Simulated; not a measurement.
Consider the formal exchange of groups at the Si–O bond: orthosilicic acid + `C[O][In]([CH3])[F]` → `[CH3][In]([F])[O][Si](O)(O)O` + CH₃OH.

Computed with an electronic-structure code on PBE0-D4/def2-TZVP structures; ΔE is electronic, products minus reactants. CCSD(T)/CBS adds triple-zeta CCSD(T) − MP2 to the extrapolated MP2 energy (def2 sets, frozen cores). This one scheme is used for every species. Elements past krypton have def2 core potentials. For In outer-core shells are correlated without core-valence functions, which leaves a few kJ/mol of doubt a bond. Each species was taken in one conformer, which may not be the lowest. Close contacts that the SMILES don't draw, and that count in the energies: O···In 2.38 Å in `[CH3][In]([F])[O][Si](O)(O)O`.

| species | CCSD(T)/CBS(def2) energy (Eh) |
| --- | --- |
| `O[Si](O)(O)O` | -592.41321 |
| `C[O][In]([CH3])[F]` | -444.53299 |
| `[CH3][In]([F])[O][Si](O)(O)O` | -921.34933 |
| CH₃OH | -115.61712 |

Task: Work out ΔE.

Result: ΔE = (-921.34933) + (-115.61712) − (-592.41321) − (-444.53299) = -0.02025 Eh = -53.2 kJ/mol.

Largest T1 diagnostic among the species: 0.016.

In def2-TZVPP, CCSD(T) changes the Hartree–Fock value by −13.0 kJ/mol (the triples alone add −1.8 kJ/mol) and MP2 changes it by −13.0 kJ/mol. Leaving LDA and LC-ωPBE aside and taking each functional with its dispersion term where it has one, the values, not all of them listed here, spread over 18.8 kJ/mol, from ωB97M-V to BLYP-D4. LDA lies −13.4 kJ/mol from PBE without D4.

Wall times of runs on species here (6 to 14 atoms): BLYP-D4/def2-TZVPP single point (4 runs), 1.2 to 9.5 s each on 2 to 4 threads, plus one NVIDIA H100 GPU for one of the runs; PBE0-D4/def2-TZVP vibrational analysis (4 runs), 29 s to 4.1 min each on 2 to 4 threads, plus one NVIDIA H100 GPU for one of the runs. They ran on AMD EPYC 7R13 or Arm Neoverse V2 (where recorded). Some hosts and some GPUs were shared with other jobs. The program was a development build.
